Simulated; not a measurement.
Coulomb parameter of the 3d shell of the chromium ion Cr+ in the model configuration [Ar] 3d3.5 4p1.5, as a second difference U = [E(n + 1) + E(n - 1) - 2 E(n)] / (1)^2 with all orbitals relaxed. "Bare": the charge of the atom changes with n. "Screened": the 4p shell takes up the change at fixed total charge, which measures U(3d,3d) + U(4p,4p) - 2 U(3d,4p). Calculated with a radial shooting solver on a logarithmic mesh with Libxc functionals: Dirac Kohn-Sham, BLYP, spin-unpolarised, spherical densities, point nucleus; open shells are shared between the two j in proportion to 2j + 1. Estimate both.

Answer. U(bare) = 13.563 eV, U(screened by 4p) = 4.633 eV.

Timing: 5 timed runs behind this needed 0.07 to 0.08 s of wall time each (median 0.08 s), on one thread (processor not recorded).
